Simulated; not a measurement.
Born–Oppenheimer molecular dynamics of CH₂BOS (6 atoms, charge 0, multiplicity 2). It starts at the highest image of a converged band. Of that band: The profile has 2 maxima (images 2, 9) with wells between them (image 7): this band takes more than one step, which may be the mechanism or a detour left from its start path. A vibrational analysis at the climbing image gives one clearly imaginary mode, 1274i cm⁻¹: a first-order saddle point.

All numbers below come from UKS PBE-D4/def2-SVP.

```json
{
 "ensemble": "NVE (velocity Verlet)",
 "time step": "0.5 fs",
 "steps asked": "200",
 "starting velocities drawn for": "100 K",
 "seed": "7706"
}
```

First frame:

```xyz
6
Properties=species:S:1:pos:R:3
O 0.309 -0.563 -1.861
B 0.196 -0.387 -0.538
C 0.079 -0.207 0.820
S -0.069 0.024 2.514
H -0.028 0.175 -2.402
H -0.487 0.958 1.468
```

Q: How far do the bonds stretch over the last three quarters of this one trajectory? (Pairs bonded in most of those frames.)

A: 
```csv
bond,mean (Å),spread (Å),shortest,longest
O1–B2,1.384,0.026,1.33,1.42
O1–H5,0.978,0.007,0.97,0.99
B2–C3,1.504,0.102,1.41,1.72
B2–H6,1.310,0.082,1.16,1.48
C3–S4,1.581,0.049,1.49,1.71
```

Mean temperature of the second half: 2406 K. The conserved energy stayed within 0.37 meV per atom of its start (net change -0.16 meV per atom), so the integration is sound. The kinetic energy rose, since the run started high on the potential surface and went downhill. A run of 0.1 ps of so small a system gives no equilibrium averages.

Run time: 2.3 min on 2 threads of Intel(R) Xeon(R) 6975P-C (Granite Rapids) (shared host), peak memory 0.16 GiB.
